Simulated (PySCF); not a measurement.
How the method changes the constants of RaH

State: ²Σ⁺ (doublet), unpaired electrons σ ↑. Set-up: Ra cc-pVTZ-X2C, H cc-pVTZ-DK; spin-free X2C with a Gaussian nucleus (PySCF 2.14). De refers to Ra + H in their ground configurations, without counterpoise correction. The functionals are run spin-unrestricted. A positive dipole means Ra(−)H(+).

```
      Level  Re (Å)  ωe (cm⁻¹)  De (eV)  μ (D)  CPU s a point (SCF and correlation, without the integrals)
        UHF   2.412       1082     1.27  -3.97                                                         1.8
    UHF-MP2   2.315       1135     1.41    n/a                                                         3.1
UHF-SCS-MP2   2.328       1127     1.51    n/a                                                         n/a
   UHF-CCSD   2.333       1110     1.65    n/a                                                         n/a
UHF-CCSD(T)   2.330       1109     1.62    n/a                                                          60
        PBE   2.329       1074     1.73  -3.79                                                         2.3
     r²SCAN   2.323       1089     2.00  -4.06                                                         3.2
      TPSSh   2.324       1112     2.01  -3.91                                                         4.2
    r²SCANh   2.326       1099     1.96  -4.10                                                         4.4
       PBE0   2.329       1111     1.72  -3.97                                                         6.4
       MN15   2.342       1080     1.25  -3.97                                                         4.6
    ωB97X-V   2.350       1107     1.77  -4.11                                                          51
     B2PLYP   2.340       1104     1.61  -4.14                                                         3.9
```

Problem. Which functional lies closest to UHF-CCSD(T) in De, which farthest, and by how much do they differ from it?

Solution. Closest is B2PLYP (+1.0 pm in Re, -0.5 % in ωe, -0.01 eV in De against UHF-CCSD(T) in the same basis), farthest TPSSh (-0.6 pm in Re, +0.3 % in ωe, +0.39 eV in De). CCSD(T) converges more slowly with the basis than the functionals do and binds too weakly in this one, so the order can change at the basis-set limit.

Problem. What does second-order correlation do here, going from UHF to UHF-MP2?

Solution. UHF-MP2 less UHF: -9.7 pm in Re, +4.9 % in ωe, +0.14 eV in De. Correlation nearly always deepens the well. The bond shortens, as in weak, metallic or heavy-atom bonds, where dispersion and the correlation of outer-core electrons pull the atoms together.

Problem. What does the triples do here, going from UHF-CCSD to UHF-CCSD(T)?

Solution. UHF-CCSD(T) less UHF-CCSD: -0.3 pm in Re, -0.1 % in ωe, -0.03 eV in De. The bond shortens, as in weak, metallic or heavy-atom bonds, where dispersion and the correlation of outer-core electrons pull the atoms together.

Correlated steps freeze 34 core orbitals. Spin–orbit coupling is left out. B2PLYP dipoles, levels and charges come from its SCF part alone. The state was picked by a PBE0 search and need not be the measured ground state.

The whole job (state search and all levels along the bond) took about 23 min on 2 threads of Arm Neoverse V1 (shared host), peak memory 3 GiB.
